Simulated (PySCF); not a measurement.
Vertical excitations of a molecule C2H5FOSi from TDA-PBE/def2-SVPD run with PySCF, as energy in eV (oscillator strength): 5.83 (0.003), 6.31 (0.021), 6.83 (0.174), 7.12 (0.037), 7.27 (0.010), 7.36 (0.014), 7.48 (0.016), 7.61 (0.009), 7.78 (0.147), 8.00 (0.001). Lowest triplet (TDA): 4.31 eV. Geometry optimised at PBE0-D3(BJ)/def2-SVP. Other conformers were not sampled.

Question: Pick the molecule that these values belong to.
A. C=C[SiH](O)F
B. F[C@@H]1CO[SiH2]1
C. O=C[SiH2]CF
D. F/C=C/O[SiH3]

Answer: A, C=C[SiH](O)F
